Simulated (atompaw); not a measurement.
# Cutoff test, carbon, PAW (atompaw)

```json
{
 "Element": "C",
 "Generator": "atompaw 4.2.0.5",
 "Type": "PAW",
 "Functional": "LDA (PW92)",
 "Relativity": "scalar-relativistic",
 "Frozen core": "[He]",
 "Valence charge": "4",
 "Reference configuration": "2s2 2p1.5 (charge +0.5)",
 "Partial waves": "2s (bound); 2s channel at -1.05 Ry; 2p (bound); 2p channel at 0.75 Ry; 3d channel at -0.2 Ry; 3d channel at 1.1 Ry",
 "Local potential": "troulliermartins scheme with l = 3 at -0.5 Ry, radius 2.20 bohr",
 "Core correction": "smooth core density matched at 1.65 bohr",
 "Augmentation charge": "besselshape compensation charge, radius 2.70 bohr; PAW radius 3.00 bohr; waves and projectors: bloechl"
}
```

The pseudo-atom Hamiltonian at the reference potential is diagonalised in spherical Bessel functions j_l(qr) that vanish at 20 bohr, with q² up to the cutoff. All-electron valence levels (Ry): 2s -1.4144, 2p -0.7970.

Task: How do the lowest levels (Ry) of each channel move with the cutoff, and are there ghosts?

Result:

| cutoff (Ry) | s #1 | p #1 | p #2 | d #1 | d #2 | f #1 | f #2 | Σ f·Δε (mRy) |
| --- | --- | --- | --- | --- | --- | --- | --- | --- |
| 8 | -1.4064 | -0.7570 | -0.0764 | -0.0168 | 0.0655 | 0.0411 | 0.1637 | 76.1 |
| 10 | -1.4122 | -0.7783 | -0.0789 | -0.0168 | 0.0655 | 0.0411 | 0.1637 | 32.5 |
| 12 | -1.4138 | -0.7894 | -0.0805 | -0.0168 | 0.0655 | 0.0411 | 0.1637 | 12.7 |
| 15 | -1.4141 | -0.7956 | -0.0816 | -0.0168 | 0.0655 | 0.0411 | 0.1637 | 2.9 |
| 18 | -1.4141 | -0.7966 | -0.0819 | -0.0168 | 0.0654 | 0.0411 | 0.1637 | 1.2 |
| 21 | -1.4142 | -0.7969 | -0.0820 | -0.0168 | 0.0654 | 0.0411 | 0.1637 | 0.6 |
| 25 | -1.4143 | -0.7970 | -0.0820 | -0.0168 | 0.0654 | 0.0411 | 0.1637 | 0.3 |
| 30 | -1.4144 | -0.7970 | -0.0820 | -0.0168 | 0.0654 | 0.0411 | 0.1637 | 0.1 |
| 400 | -1.4144 | -0.7970 | -0.0820 | -0.0168 | 0.0654 | 0.0411 | 0.1637 | 0.0 |

Result: no extra level below or beside the all-electron valence levels (s, p, d, f tested); 10 mRy is reached at 15 Ry and 1 mRy at 21 Ry.

Run time: the atompaw run behind this needed 0.65 s of wall time on one thread (processor not recorded).
